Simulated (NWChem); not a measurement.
|  | SMILES | formula | geometry optimised at |
|---|---|---|---|
| A | [S]=[Sn] | SnS, singlet | PBE0/def2-SVP |
| B | [O]=[Nb]([Cl])([Cl])[Cl] | NbOCl3 | PBE0/def2-SVP |
| C | [O]=[Zr]=[O] | ZrO2 | PBE0/def2-SVP |
| D | ClB(Cl)B(Cl)Cl | B2Cl4 | B3LYP/6-31G* (spherical d) |

Task: Rank by dipole moment, lowest first, as NWChem gives it at MPW1K/def2-SVP; def2 core potentials past Kr. Flexible species stand in one conformer each, which need not be the lowest.

Result: D (0.00 D), B (1.12 D), A (3.47 D), C (8.27 D)
